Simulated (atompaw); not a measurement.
# Building the PAW (atompaw) potential for holmium (Ho) (LDA (PW92), scalar-relativistic).

atompaw 4.2.0.5 was run on this input:

```
Ho 67
LDA-PW scalarrelativistic loggrid 2001 logderivrange -6 5 276
6 6 5 4 0 0
6 0 1.5
6 1 0
5 2 0.5
4 3 11
0 0 0
c
c
c
c
v
v
c
c
c
v
v
c
c
v
v
3
3.00 2.35 2.60 2.40
n
n
y
3.85
n
y
0.3
n
custom polynom2 7 10 vanderbiltortho sinc
4 0 troulliermartins
2.05
3.00
2.05
2.20
3.00
3.00
1.55
1.55
PWSCFOUT
UPFDX 0.0125d0 UPFXMIN -7.d0 UPFZMESH 67.d0
END
```

Command:

```bash
atompaw < Ho.input > Ho.log
```

The program printed (summary file):

```
Completed calculations for Ho (AE)

 Exchange-correlation type: LDA, Perdew-Wang correlation

 Radial integration grid is logarithmic
 r0 =   1.0133651E-04 h =   6.7895459E-03   n =      2001 rmax =   8.0000000E+01

 Scalar relativistic calculation

 AEatom converged in 142 iterations
   nz     =  67.00
   delta  =       3.644739140987E-14

 All Electron Orbital energies:
  n  l      occupancy      energy
  1  0      2.0000000E+00 -4.0755036E+03
  2  0      2.0000000E+00 -6.8174869E+02
  3  0      2.0000000E+00 -1.5220321E+02
  4  0      2.0000000E+00 -2.9997848E+01
  5  0      2.0000000E+00 -3.6813965E+00
  6  0      1.5000000E+00 -2.8196504E-01
  2  1      6.0000000E+00 -6.0420115E+02
  3  1      6.0000000E+00 -1.2850863E+02
  4  1      6.0000000E+00 -2.2196029E+01
  5  1      6.0000000E+00 -1.8807123E+00
  6  1      0.0000000E+00 -8.7093922E-02
  3  2      1.0000000E+01 -9.8389235E+01
  4  2      1.0000000E+01 -1.1658157E+01
  5  2      5.0000000E-01 -7.5922847E-02
  4  3      1.1000000E+01 -2.1745846E-01

 Total energy
   Total                    :   -25216.43834241869263

 ---
 Completed calculations for Ho (SC)

 Exchange-correlation type: LDA, Perdew-Wang correlation

 Radial integration grid is logarithmic
 r0 =   1.0133651E-04 h =   6.7895459E-03   n =      2001 rmax =   8.0000000E+01

 Scalar relativistic calculation

 SCatom converged in   4 iterations
   nz     =  67.00
   delta  =       1.614189349587E-17

 Valence Electron Orbital energies:
  n  l      occupancy      energy
   5  0      2.0000000E+00 -3.6813965E+00
   6  0      1.5000000E+00 -2.8196504E-01
   5  1      6.0000000E+00 -1.8807123E+00
   6  1      0.0000000E+00 -8.7093921E-02
   5  2      5.0000000E-01 -7.5922848E-02
   4  3      1.1000000E+01 -2.1745847E-01

 Total energy
   Total                    :   -25216.43834237303963
   Valence                  :     -813.40959650408263

 PAW parameters:
       lmax =            3
         rc =    3.0121183536756688
        irc =         1518
   rc_shape =    2.3589359213531016
    rc_vloc =    2.6118479151138949
    rc_core =    2.4074789962359833
   Vloc: Norm-conserving Troullier-Martins with l= 4;e=   0.0000E+00
   Projector type: improved polynomial pseudization + Vanderbilt ortho.
   Sinc^2 compensation charge shape zeroed at   2.3589E+00

 Number of basis functions     8
 No.   n  nodes  l      Energy         Cp coeff         Occ
  1    5    4    0   -0.3681397E+01  0.2249214E+01  0.2000000E+01
  2    6    5    0   -0.2819650E+00  0.3822381E+01  0.1500000E+01
  3    5    3    1   -0.1880712E+01  0.5329466E+01  0.6000000E+01
  4    6    4    1   -0.8709392E-01  0.1190950E+03  0.0000000E+00
  5    5    2    2   -0.7592285E-01  0.1755108E+03  0.5000000E+00
  6  999    3    2    0.3850000E+01 -0.3975827E+01  0.0000000E+00
  7    4    0    3   -0.2174585E+00  0.4048665E+02  0.1100000E+02
  8  999    1    3    0.3000000E+00  0.3396023E+03  0.0000000E+00

 Eigenvalues of overlap operator (in the basis of projectors):
    1        9.09428176E-02
    2        2.58285064E-01
    3        5.34071315E-01
    4        1.05425459E+01
    5        6.45415343E+01
    6        1.84039655E+03
    7        8.34445718E+03
    8        1.49170089E+08

 Orbital leakage outside PAW augmentation regions
   orb  is_core?  %out_of_sphere
   1 0    T           0.00
   2 0    T          -0.00
   3 0    T           0.00
   4 0    T           0.00
   5 0    F           0.21
   6 0    F          75.40
   2 1    T           0.00
   3 1    T           0.00
   4 1    T           0.00
   5 1    F           1.68
   6 1    F          94.22
   3 2    T           0.00
   4 2    T           0.00
   5 2    F          54.09
   4 3    F           0.88

 Summary of PAW energies
   Total valence energy     :   -813.40960347796795
   Smooth energy            :     24.65234695695919
   One center               :   -838.06195043492710
   Smooth kinetic           :     36.17205246900485
   Vloc energy              :     -5.39670427641856
   Smooth exch-corr         :    -12.73829075457081
   One-center xc            :   -511.61521690928873
```

The run took about 1.8 min on one core of a shared server CPU.
